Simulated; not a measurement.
Reactions of CH8BNSi, SMILES `CBN[SiH3]`.

Gas-phase electronic energies from the program, PBE0-D4/def2-TZVP geometries. CBS: MP2 limit from def2 TZ/QZ plus the TZ coupled-cluster correction, frozen cores. This one scheme is used for every species. DFT in def2-TZVPP. B3LYP here is the variant with VWN-RPA as its local correlation; programs differ in this. One conformer a species, not always the lowest. Close contacts that the SMILES don't draw, and that count in the energies: S···Si 2.66 Å in `C1[SiH2]SS1`; S···Si 2.66 Å in `[SiH3][SiH]1CSS1`; H···Al 1.95 Å in `CB[NH][AlH2]`.

```
                                                            reaction  r2SCAN-D4 (kcal/mol)  MP2/CBS(def2) (kcal/mol)  B3LYP-D4 (kcal/mol)  HF/CBS(def2) (kcal/mol)
            `CBN[SiH3]` + `C1[SiH2]SS1` → `[SiH3][SiH]1CSS1` + `CBN`                   6.2                       9.1                  6.9                     13.0
                                 `CBN[SiH3]` + H₂ → `BN[SiH3]` + CH₄                  -4.9                      -4.8                 -6.1                    -11.1
           `CBN[SiH3]` + `FCC[SiH2]Cl` → `[SiH3]C[SiH2]Cl` + `CBNCF`                   6.9                       8.7                  7.8                      9.1
                                           `CBN[SiH3]` → `BN[SiH2]C`                  -0.4                      -1.0                 -0.4                     -0.6
                           `CBN[SiH3]` + `FCS` → `CBSCF` + `N[SiH3]`                   8.0                       8.2                  9.5                     10.5
`CBN[SiH3]` + `F[SiH](F)[AlH2]` → `F[SiH](F)[SiH3]` + `CB[NH][AlH2]`                 -14.0                     -11.4                -10.1                     -5.9
                `CBN[SiH3]` + `C[SiH2]F` → `CB[SiH](C)F` + `N[SiH3]`                  38.6                      40.6                 39.1                     40.0
                                           `CBN[SiH3]` → `CB[SiH2]N`                  37.8                      39.7                 38.6                     39.0
                             `CBN[SiH3]` + `BN` → `BNBN[SiH3]` + CH₄                 -17.7                     -18.2                -18.2                    -18.3
               `CBN[SiH3]` + `CCN[SiH3]` → `CCBN[SiH3]` + `CN[SiH3]`                   4.7                       4.5                  4.3                      3.5
```

Problem. Give the CCSD(T)/CBS values in the same order. (Best estimate.)

Solution. Computed: 8.0, -5.7, 8.3, -0.8, 8.9, -11.2, 39.1, 38.3, -17.9, 4.2 kcal/mol.

Largest T1 diagnostic: 0.013, for `[SiH3][SiH]1CSS1`.

Wall times of runs on species here (2 to 15 atoms): PBE0-D4/def2-TZVPP single point (25 runs), 0.05 to 10 s each on 2 to 4 threads; B3LYP-D4/def2-TZVPP single point (25 runs), 0.1 to 15 s each on 2 to 4 threads; r2SCAN-D4/def2-TZVPP single point (25 runs), 0.2 to 14 s each on 2 to 4 threads; PBE0-D4/def2-TZVP relaxation (25 runs), 0.15 s to 4.6 min each on 2 to 4 threads; CCSD(T)/def2-TZVPP single point (25 runs), 0.1 s to 9.4 min each on 2 to 4 threads, plus one NVIDIA H100 GPU for 2 of the runs; PBE0-D4/def2-TZVP vibrational analysis (18 runs), 0.15 s to 5 min each on 2 to 4 threads. They ran on various AMD EPYC, Arm Neoverse and Intel Xeon processors (where recorded). Some hosts and some GPUs were shared with other jobs. The program was a development build.
